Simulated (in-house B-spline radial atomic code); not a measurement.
RPA and G0W0 for At VII (At6+), [Xe] 4f14 5d10 6s1, highest spin, as one setting changes: the highest l of the empty states. Start: PBE. A dash marks a level of low quasi-particle weight. Computed with a B-spline radial code for spherical atoms: all electrons, scalar-relativistic (spin-free one-electron X2C), finite nucleus, each spin shell either full or empty, empty states to the listed l with an (l + 1/2)⁻⁴ tail; G0W0 by contour deformation at full frequency.

Without the two-electron picture change, the correlation of inner shells comes somewhat too large for so heavy an element.

```json
{"highest l of the empty states": "5", "RPA summed (Eh)": "-6.2086", "RPA extrapolated (Eh)": "-7.3136", "G0W0 level (eV)": "6s up -88.06"}
{"highest l of the empty states": "6", "RPA summed (Eh)": "?", "RPA extrapolated (Eh)": "?", "G0W0 level (eV)": "?"}
{"highest l of the empty states": "7", "RPA summed (Eh)": "?", "RPA extrapolated (Eh)": "?", "G0W0 level (eV)": "?"}
{"highest l of the empty states": "8", "RPA summed (Eh)": "-6.9622", "RPA extrapolated (Eh)": "-7.2613", "G0W0 level (eV)": "6s up -88.01"}
{"highest l of the empty states": "9", "RPA summed (Eh)": "-7.0369", "RPA extrapolated (Eh)": "-7.2387", "G0W0 level (eV)": "6s up -88.00"}
{"highest l of the empty states": "10", "RPA summed (Eh)": "-7.0832", "RPA extrapolated (Eh)": "-7.2234", "G0W0 level (eV)": "6s up -88.00"}
{"highest l of the empty states": "11", "RPA summed (Eh)": "-7.1129", "RPA extrapolated (Eh)": "-7.2127", "G0W0 level (eV)": "6s up -88.00"}
```

(1) What belongs in the row for 6?

(2) What belongs in the row for 7?

Answers

(1) RPA summed (Eh): -6.6149; RPA extrapolated (Eh): -7.3127; G0W0 level (eV): 6s up -88.03.

(2) RPA summed (Eh): -6.8362; RPA extrapolated (Eh): -7.2884; G0W0 level (eV): 6s up -88.02.

Time and hardware: 7 timed runs behind this took 7.7 to 15 s of wall time each (median 11 s), on one thread (processor not recorded).
